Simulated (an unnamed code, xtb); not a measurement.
One start relaxed at several levels (xtb for GFN2-xTB, else the unnamed code in def2-TZVP with def2 ECPs; the unnamed code runs restricted): ReO2Cl3, start shape: square pyramidal, O at the apex, trans Cl/Cl, Cl/O.

```xyz
6

Re    -0.0035     0.0754    -0.0623
O      0.6232     1.4037     1.3359
O     -0.2385     1.2585    -1.6923
Cl    -2.6122     0.1603     0.2341
Cl    -0.0367    -2.1727     1.2963
Cl     2.2677    -0.7251    -1.1118
```
Charge 0, spin multiplicity 1.

Bonds are judged by distance (1.2 times the sum of covalent radii, 1.32 for bridging hydrogen, 1.5 where pieces are held stiffly; atoms across a flat four-ring of two O, N, S or halogen bridges, and doubly bridged s-block atoms, are not joined).

```json
[
 {"level": "GFN2-xTB", "first stationary point": "minimum", "lowering from it (kcal/mol)": "0.0", "final structure": "same bonds, trigonal bipyramidal, trans Cl/Cl", "point group": "C2v", "Cl–Re bonds (Å)": "2.209 to 2.284", "O–Re bonds (Å)": "1.670", "lowest mode (cm⁻¹)": "50", "rough cost (core-s, shared machine)": "-"},
 {"level": "PBE0-D3(BJ)", "first stationary point": "minimum", "lowering from it (kcal/mol)": "0.0", "final structure": "same bonds, distorted trigonal bipyramidal, trans Cl/Cl", "point group": "C2v", "Cl–Re bonds (Å)": "2.290 to 2.310", "O–Re bonds (Å)": "1.676", "lowest mode (cm⁻¹)": "42", "rough cost (core-s, shared machine)": "400"}
]
```

Spin–orbit coupling is left out, which matters for heavy atoms.
GFN2-xTB: Another start of this set ends 2.31 kcal/mol lower at this level (five-coordinate with largest angles of 141° and 141°, with a new O–O bond of 1.33 Å, so a different isomer with a side-on O2 ligand; Cs).
